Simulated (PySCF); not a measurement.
C5H9NO.
SMILES with atom numbers: `[CH3:1][N:2]([CH3:3])/[CH:4]=[CH:5]/[CH:6]=[O:7]` (hydrogens: H8, H9, H10 on C1; H11, H12, H13 on C3; H14 on C4; H15 on C5; H16 on C6)

Structure optimised with GFN2-xTB, isolated species.

Entries marked ? are missing. Bonds in one row agree within 0.01 Å.

```tsv
coordinate	value
C1–N2, N2–C3	1.440 Å
N2–C4	?
C4=C5	1.357 Å
C5–C6	?
C6=O7	?
C1–H8 and 5 like bonds	1.091 Å
C4–H14	1.084 Å
C5–H15	1.077 Å
C6–H16	1.110 Å
C1–N2–C3	?
C1–N2–C4	?
N2–C4–C5	128.6°
C4–C5–C6	119.1°
C5–C6–O7	?
```

Q: Fill in the missing values.

A: 
- N2–C4 = 1.339 Å, drawn single (enamine nitrogen to vinylic carbon bearing nitrogen); 0.10 Å below the sum of covalent radii, 1.44 Å.
- C5–C6 = 1.435 Å, drawn single (alkene CH carbon to aldehyde carbon); 0.03 Å below the sum of covalent radii, 1.46 Å.
- C6=O7 = 1.217 Å, drawn double (aldehyde carbon to aldehyde oxygen); 0.17 Å below the sum of covalent radii, 1.39 Å.
- C1–N2–C3 = 116.1°, at the enamine nitrogen; the outer atoms are 2.444 Å apart.
- C1–N2–C4 = 121.8°, at the enamine nitrogen; the outer atoms are 2.430 Å apart.
- C5–C6–O7 = 126.1°, at the aldehyde carbon; the outer atoms are 2.366 Å apart.

Radii are Cordero's, carbon taken as 0.76, 0.73 or 0.69 Å for four, three, and two or fewer neighbours.

Whether it is a minimum is left open (no frequencies). The numbers are those of one conformer (C4–C5–C6–O7 0°).

All values are computed, not measured.

Cost: the B3LYP/pcJ-1 indirect spin-spin coupling run behind this (16 atoms in its input) took 72 s (wall time) on one thread (processor not recorded).
